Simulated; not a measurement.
Pt2+, 76 electrons, occupied as [Kr] 4d10 4f14 5p6 5d8 6p2 (not the ground configuration). Method: scalar-relativistic Kohn-Sham, SCAN, spin-unpolarised, spherical densities, finite nucleus; meta-GGA in the generalised Kohn-Sham scheme; Fermi nuclear charge, rms radius 5.427 fm; computed with a radial shooting solver on a logarithmic mesh with Libxc functionals.

Radial electron density D(r) = 4 pi r^2 rho(r):

```
   r/bohr * D(r) (the largest magnitude, 146, reaches the edge; | marks zero)
 0.001954 |         *
 0.002293 |           *
  0.00267 |             *
 0.003133 |                *
 0.003677 |                    *
 0.004314 |                       *
 0.005063 |                           *
 0.005942 |                               *
 0.006917 |                                  *
 0.008117 |                                     *
 0.009526 |                                       *
  0.01118 |                                        *
  0.01312 |                                       *
  0.01539 |                                      *
  0.01792 |                                    *
  0.02103 |                                   *
  0.02468 |                                    *
  0.02896 |                                      *
  0.03399 |                                           *
  0.03957 |                                                *
  0.04643 |                                                     *
  0.05449 |                                                      *
  0.06394 |                                                   *
  0.07504 |                                              *
  0.08806 |                                          *
   0.1025 |                                          *
   0.1203 |                                              *
   0.1412 |                                                  *
   0.1657 |                                                *
   0.1944 |                                        *
   0.2281 |                               *
   0.2656 |                          *
   0.3117 |                            *
   0.3658 |                                *
   0.4292 |                               *
   0.5037 |                        *
   0.5864 |                *
   0.6881 |          *
   0.8075 |       *
   0.9476 |      *
    1.112 |     *
    1.305 |    *
    1.519 |  *
    1.783 | *
    2.092 |*
    2.455 |*
    2.881 *
    3.381 *
    3.936 *
    4.619 *
    5.421 *
    6.361 *
    7.465 *
     8.76 *
```

D(r) has 4 maxima, at r = 0.0114, 0.0528, 0.147, 0.387 bohr, and minima at 0.0222, 0.0946, 0.272 bohr, inside which lie 1.90, 11.01, 30.02 electrons.

The calculation behind this took 0.19 s (wall time) on one thread (processor not recorded).
